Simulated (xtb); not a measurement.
ClGe, charge +1, singlet, at a GFN2-xTB geometry (a state made from the parent by changing its charge). Base run: GFN2-xTB (xtb 6.7.1).

Input for xtb:
```
$ xtb mol.xyz --gfn 2 --chrg 1 --json

# file mol.xyz
2

Cl    -0.00000000    -0.00000000    -1.31702698
Ge     0.00000000     0.00000000     0.69967058
```

Variants of this job, named by their change:

| change | ΔE vs base (kcal/mol) | HOMO-LUMO gap (eV) | G_solv (kcal/mol) | SCF cycles |
|---|---|---|---|---|
| base | 0.000 | 4.22 | - | 20 |
| file = coord | 0.000 | 4.22 | - | 20 |
| acc = 1000 | 0.008 | 4.20 | - | 15 |
| alpb = thf | -46.80 | 4.19 | -46.83 | 18 |
| gbsa = chcl3 | … | 4.19 | … | 16 |
| alpb = acetone | -46.67 | 4.19 | -46.69 | 18 |
| etemp = 3000 | -0.015 | 4.22 | - | 20 |

Some entries are withheld; supply them.


- gbsa = chcl3, ΔE vs base (kcal/mol): -50.30
- gbsa = chcl3, G_solv (kcal/mol): -50.35

ALPB and GBSA are two models with their own fitted parameters for each solvent, which aren't always the measured dielectric constant.
